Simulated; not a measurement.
Born–Oppenheimer molecular dynamics of C₃H₈AlBSi (14 atoms, charge 0, multiplicity 1). It starts from a relaxed structure.

Computed with RKS r2SCAN-D4/STO-3G.

* ensemble: NVE (velocity Verlet)
* time step: 0.5 fs
* steps asked: 181
* starting velocities drawn for: 300 K
* seed: 642000

Frames 1 fs apart, positions in Å.

Velocities at 30.0 fs (Å/ps):

```
B -1.69 1.25 2.54
Al -0.36 1.72 -1.18
C 4.89 -1.41 -0.54
C -3.86 -0.18 -0.90
C -0.26 0.67 2.00
Si 2.73 -1.93 -0.60
H 2.47 2.08 -9.88
H -3.29 14.23 7.07
H 7.55 8.12 -1.28
H -5.94 -11.66 12.23
H 3.69 -18.40 4.96
H -39.62 -6.35 8.86
H -20.78 15.87 5.39
H -1.87 1.33 -12.68
```

```xyz
14
Properties=species:S:1:pos:R:3 time_fs=30.0 energy_less_start_eV=0.213 T=164
B -0.564 -3.265 0.161
Al -0.354 -1.245 0.265
C 1.031 0.103 0.573
C 0.295 1.280 -0.115
C 0.988 2.231 -0.755
Si -1.512 0.719 -0.003
H -0.861 -3.965 1.084
H -0.450 -3.780 -0.830
H 1.035 0.315 1.662
H 2.064 -0.094 0.280
H 0.428 3.029 -1.294
H 2.054 2.328 -0.770
H -2.245 1.136 -1.170
H -2.144 1.416 1.127
14
Properties=species:S:1:pos:R:3 time_fs=31.0 energy_less_start_eV=0.274 T=126
B -0.566 -3.263 0.164
Al -0.354 -1.243 0.264
C 1.036 0.101 0.573
C 0.292 1.279 -0.116
C 0.987 2.232 -0.754
Si -1.509 0.717 -0.004
H -0.857 -3.961 1.072
H -0.452 -3.770 -0.830
H 1.043 0.322 1.661
H 2.061 -0.104 0.291
H 0.434 3.010 -1.288
H 2.022 2.321 -0.761
H -2.267 1.152 -1.165
H -2.146 1.416 1.113
14
Properties=species:S:1:pos:R:3 time_fs=32.0 energy_less_start_eV=0.277 T=124
B -0.568 -3.260 0.169
Al -0.354 -1.242 0.263
C 1.040 0.099 0.573
C 0.289 1.278 -0.117
C 0.983 2.233 -0.752
Si -1.507 0.716 -0.005
H -0.853 -3.955 1.059
H -0.453 -3.770 -0.846
H 1.051 0.327 1.658
H 2.063 -0.111 0.298
H 0.442 2.993 -1.284
H 2.015 2.314 -0.752
H -2.289 1.167 -1.161
H -2.146 1.413 1.099
14
Properties=species:S:1:pos:R:3 time_fs=33.0 energy_less_start_eV=0.228 T=154
B -0.570 -3.256 0.174
Al -0.355 -1.240 0.262
C 1.043 0.096 0.574
C 0.288 1.277 -0.118
C 0.976 2.234 -0.750
Si -1.505 0.714 -0.006
H -0.850 -3.951 1.049
H -0.452 -3.776 -0.871
H 1.060 0.330 1.656
H 2.074 -0.115 0.301
H 0.447 2.984 -1.285
H 2.034 2.307 -0.744
H -2.309 1.180 -1.156
H -2.145 1.408 1.087
14
Properties=species:S:1:pos:R:3 time_fs=34.0 energy_less_start_eV=0.217 T=161
B -0.572 -3.251 0.179
Al -0.355 -1.238 0.261
C 1.045 0.093 0.576
C 0.288 1.275 -0.119
C 0.967 2.234 -0.748
Si -1.503 0.713 -0.007
H -0.848 -3.950 1.044
H -0.452 -3.784 -0.896
H 1.068 0.331 1.654
H 2.089 -0.115 0.300
H 0.448 2.988 -1.293
H 2.068 2.300 -0.735
H -2.326 1.189 -1.148
H -2.145 1.402 1.079
14
Properties=species:S:1:pos:R:3 time_fs=35.0 energy_less_start_eV=0.257 T=136
B -0.573 -3.245 0.182
Al -0.355 -1.237 0.261
C 1.047 0.089 0.577
C 0.289 1.272 -0.119
C 0.959 2.234 -0.745
Si -1.501 0.712 -0.009
H -0.848 -3.953 1.047
H -0.452 -3.789 -0.914
H 1.076 0.329 1.653
H 2.104 -0.110 0.295
H 0.445 3.002 -1.307
H 2.100 2.292 -0.728
H -2.337 1.194 -1.137
H -2.145 1.395 1.076
14
Properties=species:S:1:pos:R:3 time_fs=36.0 energy_less_start_eV=0.292 T=114
B -0.574 -3.240 0.183
Al -0.356 -1.235 0.261
C 1.049 0.085 0.579
C 0.290 1.269 -0.119
C 0.953 2.234 -0.743
Si -1.500 0.712 -0.011
H -0.849 -3.961 1.056
H -0.453 -3.790 -0.919
H 1.083 0.326 1.655
H 2.115 -0.101 0.288
H 0.440 3.022 -1.325
H 2.116 2.283 -0.722
H -2.343 1.195 -1.122
H -2.146 1.389 1.080
14
Properties=species:S:1:pos:R:3 time_fs=37.0 energy_less_start_eV=0.273 T=127
B -0.574 -3.234 0.182
Al -0.356 -1.234 0.260
C 1.051 0.080 0.581
C 0.293 1.265 -0.119
C 0.947 2.235 -0.741
Si -1.499 0.711 -0.013
H -0.851 -3.969 1.067
H -0.456 -3.785 -0.910
H 1.089 0.321 1.659
H 2.120 -0.088 0.280
H 0.438 3.042 -1.340
H 2.110 2.274 -0.718
H -2.345 1.192 -1.107
H -2.146 1.381 1.090
14
Properties=species:S:1:pos:R:3 time_fs=38.0 energy_less_start_eV=0.202 T=171
B -0.575 -3.229 0.180
Al -0.356 -1.232 0.261
C 1.054 0.076 0.583
C 0.295 1.260 -0.118
C 0.944 2.237 -0.740
Si -1.498 0.711 -0.016
H -0.853 -3.975 1.078
H -0.461 -3.774 -0.890
H 1.095 0.314 1.664
H 2.116 -0.071 0.272
H 0.442 3.055 -1.349
H 2.084 2.266 -0.715
H -2.343 1.186 -1.092
H -2.146 1.372 1.105
14
Properties=species:S:1:pos:R:3 time_fs=39.0 energy_less_start_eV=0.146 T=207
B -0.575 -3.224 0.178
Al -0.356 -1.231 0.261
C 1.057 0.071 0.585
C 0.299 1.254 -0.117
C 0.941 2.240 -0.740
Si -1.498 0.711 -0.019
H -0.853 -3.975 1.084
H -0.466 -3.761 -0.862
H 1.100 0.305 1.669
H 2.107 -0.052 0.263
H 0.451 3.059 -1.350
H 2.043 2.258 -0.715
H -2.340 1.179 -1.081
H -2.143 1.361 1.122
14
Properties=species:S:1:pos:R:3 time_fs=40.0 energy_less_start_eV=0.170 T=191
B -0.576 -3.220 0.176
Al -0.356 -1.230 0.261
C 1.059 0.066 0.587
C 0.302 1.248 -0.116
C 0.939 2.244 -0.740
Si -1.498 0.711 -0.022
H -0.851 -3.968 1.085
H -0.471 -3.749 -0.834
H 1.104 0.294 1.674
H 2.095 -0.033 0.253
H 0.465 3.053 -1.343
H 2.002 2.253 -0.716
H -2.338 1.172 -1.076
H -2.138 1.348 1.141
14
Properties=species:S:1:pos:R:3 time_fs=41.0 energy_less_start_eV=0.239 T=148
B -0.576 -3.216 0.176
Al -0.356 -1.228 0.262
C 1.062 0.062 0.589
C 0.305 1.242 -0.115
C 0.935 2.248 -0.741
Si -1.498 0.711 -0.024
H -0.848 -3.954 1.080
H -0.475 -3.742 -0.815
H 1.108 0.282 1.677
H 2.086 -0.015 0.242
H 0.480 3.042 -1.330
H 1.975 2.250 -0.719
H -2.338 1.165 -1.079
H -2.130 1.330 1.158
```

Of the whole run (90 fs, mean temperature of the second half 150 K): The conserved energy stayed within 0.36 meV per atom of its start (net change 0.14 meV per atom), so the integration is sound. The temperature averaged 0.50 of the 300 K drawn at the start: a run that starts near a minimum puts about half its kinetic energy into the potential. A run of 0.09 ps of so small a system gives no equilibrium averages. Limits of this set-up: minimal basis.

Run time: 9.4 min on 1 thread of Arm Neoverse V2 (shared host), peak memory 0.1 GiB.
